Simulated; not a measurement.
Reaction (homolysis of the B–C bond): `CB(C)[SiH3]` → `C[B][SiH3]`• + `[CH3]`•

Computed with an electronic-structure code on PBE0-D4/def2-TZVP structures; ΔE is electronic, products minus reactants. CBS: MP2 limit from def2 TZ/QZ plus the TZ coupled-cluster correction, frozen cores. This one scheme is used for every species. Functionals use def2-TZVPP. B3LYP here is the variant with VWN-RPA as its local correlation; programs differ in this. No spin–orbit coupling; open shells (•) take unrestricted orbitals.

`CB(C)[SiH3]`:

```xyz
13

C     1.447   -0.054   -0.786
B     0.123   -0.138    0.037
C    -0.180   -1.379    0.933
Si   -1.217    1.381   -0.117
H     1.407    0.555   -1.691
H     2.154    0.460   -0.112
H     1.896   -1.026   -1.010
H    -0.728   -1.157    1.852
H    -0.862   -2.006    0.335
H     0.692   -1.999    1.161
H    -1.971    1.220   -1.398
H    -2.220    1.435    0.984
H    -0.541    2.710   -0.186
```

`C[B][SiH3]`•:

```xyz
9

C    -1.352   -0.496    0.897
B    -0.124   -0.611   -0.009
Si    1.342    0.430   -0.837
H    -1.270    0.259    1.687
H    -1.712   -1.436    1.321
H    -2.145   -0.138    0.218
H     2.626   -0.249   -0.504
H     1.485    1.870   -0.458
H     1.151    0.371   -2.314
```

`[CH3]`•:

```xyz
4

C     0.000    0.000    0.000
H     0.082   -0.817   -0.701
H     0.631    0.870   -0.108
H    -0.713   -0.052    0.810
```

Task: What is ΔE at CCSD(T)/CBS? (Estimate.)

Result: Computed: +434.9 kJ/mol.

Task: What do these levels give: PBE0-D4, r2SCAN0-D4, ωB97M-V, B3LYP, MP2/def2-SVP, CCSD/def2-SVP? (An estimate is asked.)

Result: The calculation gave: PBE0-D4 425.5, r2SCAN0-D4 403.4, ωB97M-V 440.9, B3LYP 406.3, MP2/def2-SVP 438.8, CCSD/def2-SVP 418.8 kJ/mol.

Largest T1 diagnostic among the species: 0.014.

From BLYP to BHLYP (50 % exact exchange), in def2-TZVPP and without D4, ΔE moves by +4.8 kJ/mol. Leaving LDA and LC-ωPBE aside and taking each functional with its dispersion term where it has one, the values spread over 37.4 kJ/mol, from r2SCAN0-D4 to ωB97M-V. LDA lies +71.9 kJ/mol from PBE without D4, its usual overbinding. In def2-TZVPP, CCSD(T) changes the Hartree–Fock value by +116.2 kJ/mol (the triples alone add +10.0 kJ/mol) and MP2 changes it by +131.5 kJ/mol; breaking electron pairs costs correlation energy, which Hartree–Fock lacks.

Wall-clock times of runs on species here (4 to 13 atoms): PBE0-D4/def2-TZVPP single point (3 runs), 0.35 to 3.9 s each; CCSD(T)/def2-SVP single point (3 runs), 0.4 to 3.6 s each; B97M-V/def2-TZVPP single point (3 runs), 1.1 to 9.5 s each; wB97M-V/def2-TZVPP single point (3 runs), 1.4 to 25 s each; PBE0-D4/def2-TZVP vibrational analysis (3 runs), 3.1 s to 1.8 min each; CCSD(T)/def2-TZVPP single point (3 runs), 1.1 to 87 s each. They ran on 2 to 4 threads of Arm Neoverse V2 (where recorded). Some hosts were shared, and the program was a development build.
